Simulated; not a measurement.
All-electron atom: Bh8+ in [Rn] 5f13.

Calculated with a radial shooting solver on a logarithmic mesh with Libxc functionals: scalar-relativistic Kohn-Sham, exchange-only LDA, spin-polarised, spherical densities, point nucleus; open shells are filled with parallel spins first (spin-orbit coupling, left out, can overturn this in heavy ions).

Energy parts (eV):
part                   energy
total             -1129893.18
kinetic            1458152.61
electron-nucleus  -2968747.48
Hartree             396791.58
exchange            -16089.89

Orbitals (lengths in bohr, moments of r in powers of bohr):
\begin{tabular}{lrrr}
orbital & occ. & eigenvalue (eV) & <r^4> \\ \hline
1s down & 1 & -170779.3 & 8.180e-08 \\
1s up & 1 & -170779.3 & 8.180e-08 \\
2s up & 1 & -34092.13 & 0.00001029 \\
2s down & 1 & -34092.12 & 0.00001029 \\
2p up & 3 & -26311.86 & 0.00001162 \\
2p down & 3 & -26311.84 & 0.00001162 \\
3s up & 1 & -9090.799 & 0.0003650 \\
3s down & 1 & -9090.577 & 0.0003650 \\
3p up & 3 & -7003.860 & 0.0005126 \\
3p down & 3 & -7003.618 & 0.0005126 \\
3d up & 5 & -5638.858 & 0.0004078 \\
3d down & 5 & -5638.657 & 0.0004078 \\
4s up & 1 & -2602.187 & 0.006909 \\
4s down & 1 & -2602.018 & 0.006909 \\
4p up & 3 & -1926.909 & 0.01079 \\
4p down & 3 & -1926.752 & 0.01079 \\
4d up & 5 & -1407.190 & 0.01314 \\
4d down & 5 & -1407.016 & 0.01314 \\
4f up & 7 & -905.8555 & 0.01240 \\
4f down & 7 & -905.6187 & 0.01239 \\
5s up & 1 & -722.6160 & 0.1039 \\
5s down & 1 & -721.9726 & 0.1038 \\
5p up & 3 & -500.5711 & 0.1857 \\
5p down & 3 & -499.7963 & 0.1856 \\
5d up & 5 & -315.2428 & 0.3297 \\
5d down & 5 & -314.4156 & 0.3299 \\
6s up & 1 & -204.1943 & 1.882 \\
6s down & 1 & -203.5757 & 1.890 \\
6p up & 3 & -145.1612 & 4.126 \\
6p down & 3 & -144.7324 & 4.153 \\
5f up & 7 & -144.3251 & 0.9429 \\
5f down & 6 & -143.5365 & 0.9499 \\
\end{tabular}

The highest occupied level is 5f down at -143.54 eV. Summed over all electrons, <r^2> = 32.96 bohr^2, which gives a Langevin (diamagnetic) susceptibility term of -26.1 x 10^-6 cm^3/mol. Spin moment in Bohr magnetons: 1. The density falls to 0.001 e/bohr^3 at r = 2.61 bohr. For comparison, the ionisation energy in NIST's Atomic Spectra Database is 148 eV (theoretical). In exact Kohn-Sham theory the highest level is minus the ionisation energy, but local and semilocal functionals leave it too shallow, through self-interaction and a potential that decays too fast; potentials with the right tail come closer.

Timing: the run behind this took 0.39 s of wall time on one thread (processor not recorded).
